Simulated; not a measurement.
Polarisability of neutral bohrium, [Rn] 5f14 6d5 7s2, at imaginary frequency. Calculated with a radial shooting solver on a logarithmic mesh with Libxc functionals: non-relativistic Kohn-Sham, exchange-only LDA, spin-polarised, spherical densities, point nucleus; open shells are filled with parallel spins first (spin-orbit coupling, left out, can overturn this in heavy ions); relativity is left out, which matters for an element this heavy. Response by self-consistent Sternheimer equations with the Hartree and adiabatic exchange-only LDA kernel.

w (hartree),alpha1(iw) (bohr^3)
0.00266,143.9
0.0143,140.6
0.0360,126.1
0.0697,99.99
0.118,71.87
0.186,48.43
0.280,31.74
0.413,20.72
0.605,13.49
0.892,8.596
1.35,5.215
2.12,2.906
3.59,1.423
6.94,0.5541
17.5,0.1279

Static values: alpha1 = 144.1 bohr^3 (21.35 angstrom^3; uncoupled 269.0). C6 = 1974, triple-dipole C9 = 188700 atomic units. One-pole (London) frequency 4 C6 / (3 alpha1^2) = 0.127 hartree, against 0.108 for minus the highest occupied eigenvalue. The dipole shielding factor is 0.999, as the force sum rule N/Z = 1.000 demands. Recommended static value: 38 bohr^3 (Schwerdtfeger and Nagle, 2023 table).

The calculation behind this took 5.4 s on one thread (processor not recorded).
